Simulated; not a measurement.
SiH2(NHEt)2 (C₄H₁₄N₂Si). Charge 0, multiplicity 1. Geometry PBE-D4/def2-SVP, basis def2-TZVP.

```csv
run,HOMO (eV),LUMO (eV)
A,-5.53,0.54
B,-5.27,0.06
C,-9.32,2.99
D,-6.59,0.89
E,-8.92,2.41
F,-5.40,-0.21
```

LC-ωPBE has ω = 0.4 bohr⁻¹. Another isomer (singlet) lies 0.84 eV lower at PBE0-D4/def2-TZVP; other spin states weren't run for this one.

**Question.** The runs used LC-ωPBE, LDA (SPW92), PBE, PBE0, r2SCAN, ωB97M-V. Estimate which is which.

**Answer.** A r2SCAN (0 % exact exchange); B PBE (0 % exact exchange); C LC-ωPBE (range-separated); D PBE0 (25 % exact exchange); E ωB97M-V (range-separated); F LDA (SPW92) (0 % exact exchange). Exact exchange lowers occupied and raises empty levels; among semilocal functionals meta-GGAs tend to open the gap a little, and such runs are hard to tell apart. The gap grows from 5.19 eV (LDA (SPW92)) to 12.31 eV (LC-ωPBE).

Cost: 6 timed runs behind this (inputs of 21 atoms) needed 2.5 to 20 s of wall time each (median 6.8 s), on 4 threads of Arm Neoverse V1. The hosts were shared, so the times are rough. The program was a development build.
